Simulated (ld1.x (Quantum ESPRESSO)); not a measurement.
## PBE RRKJ dataset for indium (In), scalar-relativistic all-electron reference.

| Property | Result |
| --- | --- |
| Element | In (Z = 49) |
| Generator | ld1.x (Quantum ESPRESSO) 7.5 |
| Type | norm-conserving RRKJ (Kleinman–Bylander form) |
| Functional | PBE |
| Relativity | scalar-relativistic |
| Frozen core | [Ar] 3d10 |
| Valence charge | 21 |
| Reference configuration | 4s2 4p6 4d10 5s2 5p1 |
| Partial waves | 4s (bound): rc 1.40 bohr; 4p (bound): rc 1.35 bohr; 4d (bound): rc 1.70 bohr |
| Local potential | all-electron potential smoothed inside 1.25 bohr (lloc = -1) |
| Core correction | Bessel-smoothed model core inside 1.25 bohr |

Occupied shells without a wave of their own: 5p, 5s. They enter only through the test configuration that unscreens the potential, and ld1.x also counts them in the model core charge.

All-electron outer shells of the reference configuration (PBE, scalar-relativistic, ld1.x):

```
shell  level (eV)  outermost node (bohr)  outermost maximum (bohr)
   3p     -649.14                   0.14                      0.31
   3d     -432.71                      –                      0.26
   4s     -119.66                   0.41                      0.77
   4p      -78.13                   0.42                      0.82
   4d      -18.62                   0.40                      0.94
   5s       -8.21                   1.02                      2.16
   5p       -2.52                   1.14                      2.85
```

Question: Estimate the cutoffs (Ry, on a coarse ladder) from which the occupation-weighted sum of valence levels, in a spherical-Bessel basis at the reference potential, stays within 10 and 1 mRy of its value at 400 Ry.

Answer: 70 Ry and 110 Ry.

Question: Does the potential have ghost states?

Answer: No extra level below or beside the all-electron valence levels (s, p, d, f tested).

Its largest configuration-test error is -4922 meV (4s2 4p6 4d9 5s0 5p0), which is poor. 1 of 7 tests not solved or not reliable.

ld1.x takes every shell without a wave as core, so the model core holds the 5p, 5s electrons as well and exchange and correlation see them twice. This cancels in the reference configuration, but the file is broken for other ones, and its errors say nothing about a proper core correction.

Timing: the calculation behind this took 2.8 s of wall time on one thread (processor not recorded).
